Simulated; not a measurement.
Species: the chromium ion Cr4+. Configuration: [Ar] 3d2 (the NIST ground configuration).

Calculated with a radial shooting solver on a logarithmic mesh with Libxc functionals: scalar-relativistic Kohn-Sham, BLYP, spin-polarised, spherical densities, finite nucleus; open shells are filled with parallel spins first; Fermi nuclear charge, rms radius 3.6452 fm.

Energy parts (eV):
part                      energy
total                 -28493.372
kinetic                28786.897
electron-nucleus      -66771.764
Hartree                10776.372
exchange-correlation   -1284.876

Orbitals (lengths in bohr, moments of r in powers of bohr; r(max) is where P^2 peaks; r(90%) holds 90 % of the orbital's charge):
[
 {"orbital": "1s down", "occ.": "1", "eigenvalue (eV)": "-5944.224", "<r^4>": "0.00007591", "r(90%)": "0.113", "r(max)": "0.04161"},
 {"orbital": "1s up", "occ.": "1", "eigenvalue (eV)": "-5944.216", "<r^4>": "0.00007591", "r(90%)": "0.113", "r(max)": "0.04161"},
 {"orbital": "2s up", "occ.": "1", "eigenvalue (eV)": "-730.5856", "<r^4>": "0.01811", "r(90%)": "0.455", "r(max)": "0.2436"},
 {"orbital": "2s down", "occ.": "1", "eigenvalue (eV)": "-729.5617", "<r^4>": "0.01802", "r(90%)": "0.455", "r(max)": "0.2435"},
 {"orbital": "2p up", "occ.": "3", "eigenvalue (eV)": "-624.0878", "<r^4>": "0.01417", "r(90%)": "0.427", "r(max)": "0.1977"},
 {"orbital": "2p down", "occ.": "3", "eigenvalue (eV)": "-623.3007", "<r^4>": "0.01408", "r(90%)": "0.426", "r(max)": "0.1976"},
 {"orbital": "3s up", "occ.": "1", "eigenvalue (eV)": "-133.6475", "<r^4>": "1.220", "r(90%)": "1.30", "r(max)": "0.7671"},
 {"orbital": "3s down", "occ.": "1", "eigenvalue (eV)": "-131.0490", "<r^4>": "1.237", "r(90%)": "1.31", "r(max)": "0.7677"},
 {"orbital": "3p up", "occ.": "3", "eigenvalue (eV)": "-104.3954", "<r^4>": "1.606", "r(90%)": "1.40", "r(max)": "0.7816"},
 {"orbital": "3p down", "occ.": "3", "eigenvalue (eV)": "-101.8617", "<r^4>": "1.644", "r(90%)": "1.40", "r(max)": "0.7826"},
 {"orbital": "3d up", "occ.": "2", "eigenvalue (eV)": "-59.0022", "<r^4>": "3.259", "r(90%)": "1.66", "r(max)": "0.7608"},
 {"orbital": "3d down", "occ.": "0", "eigenvalue (eV)": "-56.5955", "<r^4>": "3.542", "r(90%)": "1.70", "r(max)": "0.7651"},
 {"orbital": "4s up", "occ.": "0", "eigenvalue (eV)": "-41.4319", "<r^4>": "43.24", "r(90%)": "3.17", "r(max)": "2.041"},
 {"orbital": "4s down", "occ.": "0", "eigenvalue (eV)": "-40.7652", "<r^4>": "45.43", "r(90%)": "3.20", "r(max)": "2.072"},
 {"orbital": "4p up", "occ.": "0", "eigenvalue (eV)": "-34.0177", "<r^4>": "65.81", "r(90%)": "3.52", "r(max)": "2.253"}
]

The highest occupied level is 3d up at -59.002 eV. The density falls to 0.001 e/bohr^3 at r = 2.54 bohr.

The run behind this took 0.23 s (wall time) on one thread (processor not recorded).
